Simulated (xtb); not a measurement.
CH$_{3}$, charge +1, singlet, from a rough starting geometry (a state made from the parent by changing its charge); GFN2-xTB (xtb 6.7.1).

Here is a job for xtb.
```
$ xtb mol.xyz --gfn 2 --chrg 1 --opt vtight --json

# file mol.xyz
4

C     -0.03907222    -0.04460160     0.03094059
H     -0.01309909     1.11671276    -0.01855048
H      0.94650060    -0.50036828    -0.00343419
H     -0.91202290    -0.56529474    -0.01118291
```

### Question
What does xtb print? Leave out banner, timings and long lists.

### Answer

```
   ID    Z sym.   atoms
    1    6 C      1
    2    1 H      2-4

           -------------------------------------------------
          |                Calculation Setup                |
           -------------------------------------------------

           -------------------------------------------------
          |                 G F N 2 - x T B                 |
           -------------------------------------------------

          ...................................................
          :                      SETUP                      :
          :.................................................:
          :  # basis functions                   7          :
          :  # atomic orbitals                   7          :
          :  # shells                            5          :
          :  # electrons                         6          :
          :  max. iterations                   250          :
          :  Hamiltonian                  GFN2-xTB          :
          :  restarted?                      false          :
          :  GBSA solvation                  false          :
          :  PC potential                    false          :
          :  electronic temp.          300.0000000     K    :
          :  accuracy                    1.0000000          :
          :  -> integral cutoff          0.2500000E+02      :
          :  -> integral neglect         0.1000000E-07      :
          :  -> SCF convergence          0.1000000E-05 Eh   :
          :  -> wf. convergence          0.1000000E-03 e    :
          :  Broyden damping             0.4000000          :
          :  net charge                          1          :
          :  unpaired electrons                  0          :
          ...................................................

 iter      E             dE          RMSdq      gap      omega  full diag
   1     -3.0581661 -0.305817E+01  0.118E+01    2.91       0.0  T
   2     -3.0677572 -0.959103E-02  0.723E+00    2.37       1.0  T
   3     -3.0680884 -0.331256E-03  0.516E-01    1.98       1.0  T
   4     -3.0685050 -0.416566E-03  0.172E-01    2.08       1.0  T
   5     -3.0684797  0.252536E-04  0.115E-01    2.04       1.0  T
   6     -3.0685140 -0.342749E-04  0.112E-02    2.08       4.4  T
   7     -3.0685142 -0.238741E-06  0.123E-03    2.07      40.8  T
   8     -3.0685142 -0.252904E-08  0.127E-04    2.07     393.3  T
   9     -3.0685142 -0.692602E-11  0.164E-05    2.07    3042.5  T

[...]
         :: total energy              -3.012477329115 Eh    ::
 * total energy  :    -3.0124773 Eh     change       -0.3752554E-12 Eh
 * total energy  :    -3.0103790 Eh     change        0.2098318E-02 Eh
 * total energy  :    -3.0131672 Eh     change       -0.2788239E-02 Eh
 * total energy  :    -3.0192088 Eh     change       -0.6041559E-02 Eh
 * total energy  :    -3.0193432 Eh     change       -0.1343741E-03 Eh
 * total energy  :    -3.0193550 Eh     change       -0.1178991E-04 Eh
 * total energy  :    -3.0193588 Eh     change       -0.3783248E-05 Eh
 * total energy  :    -3.0193596 Eh     change       -0.8272935E-06 Eh
 * total energy  :    -3.0193596 Eh     change       -0.2686006E-07 Eh
   *** GEOMETRY OPTIMIZATION CONVERGED AFTER 9 ITERATIONS ***
         :: total energy              -3.019359610267 Eh    ::
[...]
         4                         -0.7575414             -20.6138 (LUMO)
         5                         -0.2517186              -6.8496
         6                         -0.0996900              -2.7127
         7                         -0.0996441              -2.7115
      -------------------------------------------------------------
                  HL-Gap            0.0821446 Eh            2.2353 eV
             Fermi-level           -0.7986137 Eh          -21.7314 eV

     #   Z          covCN         q      C6AA      α(0)
     1   6 C        2.768     0.094    25.901     8.335
     2   1 H        0.923     0.302     0.702     1.311
     3   1 H        0.923     0.302     0.702     1.311
     4   1 H        0.923     0.302     0.702     1.311

 Mol. C6AA /au·bohr⁶  :         57.780671
 Mol. C8AA /au·bohr⁸  :       1303.399111
 Mol. α(0) /au        :         12.266914

Wiberg/Mayer (AO) data.
largest (>0.10) Wiberg bond orders for each atom

 ---------------------------------------------------------------------------
     #   Z sym  total        # sym  WBO       # sym  WBO       # sym  WBO
 ---------------------------------------------------------------------------
     1   6 C    2.723 --     2 H    0.908     4 H    0.908     3 H    0.908
     2   1 H    0.909 --     1 C    0.908
     3   1 H    0.909 --     1 C    0.908
     4   1 H    0.909 --     1 C    0.908
 ---------------------------------------------------------------------------

Topologies differ in total number of bonds
Writing topology from bond orders to xtbtopo.mol

molecular dipole:
                 x           y           z       tot (Debye)
 q only:       -0.008       0.003      -0.001
   full:       -0.008       0.003      -0.001       0.023
molecular quadrupole (traceless):
                xx          xy          yy          xz          yz          zz
 q only:        0.984      -0.000       0.983       0.013      -0.020      -1.967
  q+dip:        1.528      -0.000       1.527       0.020      -0.031      -3.055
   full:        0.610      -0.000       0.610       0.008      -0.012      -1.220

optimized geometry written to: xtbopt.xyz

           -------------------------------------------------
          | TOTAL ENERGY               -3.019359610267 Eh   |
          | GRADIENT NORM               0.000015833404 Eh/α |
          | HOMO-LUMO GAP               2.235267155676 eV   |
           -------------------------------------------------

normal termination of xtb
```
